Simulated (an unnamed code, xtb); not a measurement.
## Relative energy of two isomers of C6H5ClOS

We compare X, `Cc1csc(C(=O)Cl)c1`, a singlet, with Y, `Cc1ccsc1C(=O)Cl`, a singlet. Both are isolated molecules in the gas phase, relaxed with B3LYP-D3(BJ)/def2-SVP; the shapes shown needn't be the lowest conformers.

X (Å):

```xyz
14

C    -0.7340   -1.7738   -0.9965
C    -0.5431   -0.5689   -0.1196
C    -0.6807    0.7414   -0.5379
C    -0.0785    0.6136    1.8506
C     0.2565    0.9870    3.2199
C    -0.1956   -0.6307    1.2601
Cl    0.5672   -0.4465    4.2886
O     0.3360    2.0928    3.6574
S    -0.3975    1.8934    0.7078
H    -1.5488   -2.4138   -0.6204
H     0.1781   -2.3918   -1.0264
H    -0.9804   -1.4835   -2.0276
H    -0.9401    1.0819   -1.5403
H    -0.0335   -1.5546    1.8146
```

Y (Å):

```yaml
atoms:
  - { symbol: C, position_ang: [-1.6516, -1.1535, -0.1791] }
  - { symbol: C, position_ang: [-0.5860, -0.1059, -0.2980] }
  - { symbol: C, position_ang: [0.3604, -0.0498, -1.3594] }
  - { symbol: C, position_ang: [1.2388, 1.0052, -1.2483] }
  - { symbol: C, position_ang: [-0.3867, 0.9389, 0.6073] }
  - { symbol: C, position_ang: [-1.1823, 1.1689, 1.8019] }
  - { symbol: Cl, position_ang: [-0.6413, 2.6271, 2.7525] }
  - { symbol: O, position_ang: [-2.1054, 0.5163, 2.1839] }
  - { symbol: S, position_ang: [0.9471, 1.9637, 0.1452] }
  - { symbol: H, position_ang: [-1.5565, -1.7101, 0.7658] }
  - { symbol: H, position_ang: [-1.5955, -1.8614, -1.0177] }
  - { symbol: H, position_ang: [-2.6540, -0.6989, -0.1614] }
  - { symbol: H, position_ang: [0.3853, -0.7712, -2.1773] }
  - { symbol: H, position_ang: [2.0504, 1.2649, -1.9272] }
```

Energies in hartree; the thermal terms are from GFN2-xTB frequencies at re-optimised GFN2-xTB minima (ideal gas, soft modes damped towards free rotors, one conformer each, 298.15 K, 1 atm) and include the zero-point energy:

|  | X | Y |
| --- | --- | --- |
| E, CCSD(T)/def2-SVP | −1162.840723 | −1162.840938 |
| E, MP2/def2-SVP | −1162.738924 | −1162.738904 |
| E, MP2/def2-TZVPP | −1163.693443 | −1163.693753 |
| zero-point energy | 0.092370 | 0.092385 |
| H(298 K) − E | 0.102491 | 0.102455 |
| G(298 K) − E | 0.056988 | 0.057213 |

Task: Correct the CCSD(T) difference for the basis set by the MP2 change, then work out ΔE, ΔE₀, ΔH and ΔG for X → Y in kcal/mol (1 Eh = 627.51 kcal/mol) and the equilibrium ratio [Y]/[X].

Result: 1. Differences Y − X: CCSD(T) −0.000215, MP2 in the small set +0.000020, MP2 in the large set −0.000310 Eh.
2. ΔE = −0.000215 + (−0.000310 − (+0.000020)) = −0.000545 Eh = −0.34 kcal/mol.
3. ΔE₀ = ΔE + ΔZPE = −0.000545 + (+0.000015) Eh = −0.33 kcal/mol.
4. ΔH = ΔE + (−0.000036) Eh = −0.36 kcal/mol.
5. ΔG = ΔE + (+0.000225) Eh = −0.20 kcal/mol, so ΔS = (ΔH − ΔG)/T = −2.3 J/(mol K).
6. kT = 0.9442 mEh, so K = [Y]/[X] = exp(−ΔG/kT) = exp(+0.34) ≈ 1.4.

The two are too close for this level to say which is favoured. An error of 1 kcal/mol in ΔG would change K by a factor of 5.4. Mirror images and further conformers aren't counted.

As drawn, both hold the same kinds of bond in the same numbers.

Other levels gave ΔE = −1.2 (GFN2-xTB); +0.5 (HF/STO-3G, GFN2-xTB geometries); −1.1 (r2SCAN-D4/def2-SVP, GFN2-xTB geometries); −1.0 (B3LYP-D3(BJ)/def2-SVP); +0.8 (HF/def2-SVP); 0.0 (MP2/def2-SVP); −0.1 (CCSD(T)/def2-SVP) kcal/mol. The correlated steps freeze 17 core orbitals. Programs: unnamed code, xtb 6.7.1.

Wall time of the runs with 14 atoms in the input: unnamed code (10 runs), 0.32 to 68 s each. They ran on 4 threads of Arm Neoverse V1. Each time covers all that its run computed. The hosts were shared, and the unnamed code was a development build.
